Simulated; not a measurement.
The plutonium ion Pu64+, configuration [Ar] 3d10 4s2. Method: scalar-relativistic Kohn-Sham, r2SCAN, spin-polarised, spherical densities, finite nucleus; meta-GGA in the generalised Kohn-Sham scheme; Fermi nuclear charge, rms radius 5.8948 fm; computed with a radial shooting solver on a logarithmic mesh with Libxc functionals.

Normalised radial functions P(r) = r R(r), r in bohr:

```
   r/bohr * 4s (the largest magnitude, 2.3, reaches the edge; | marks zero)
 0.001217                             |    *
 0.001535                             |    *
 0.001936                             |     *
 0.002442                             |      *
 0.003104                             |      *
 0.003914                             |       *
 0.004936                             |       *
 0.006275                             |       *
 0.007914                             |      *
 0.009981                             |    *
  0.01269                             | *
    0.016                            *|
  0.02018                        *    |
  0.02545                    *        |
  0.03235                 *           |
   0.0408                  *          |
  0.05145                       *     |
  0.06541                             | *
  0.08249                             |           *
    0.104                             |                *
   0.1322                             |           *
   0.1668                           * |
   0.2103           *                 |
   0.2652  *                          |
   0.3372      *                      |
   0.4252                 *           |
   0.5363                         *   |
   0.6817                            *|
   0.8597                             *
```

4s: eigenvalue -4793.7 eV, 3 radial nodes at r = 0.0148, 0.0616, 0.163 bohr, <r> = 0.277 bohr, 90 % of the charge inside 0.391 bohr.

Cost: the calculation behind this took 0.14 s of wall time on one thread (processor not recorded).
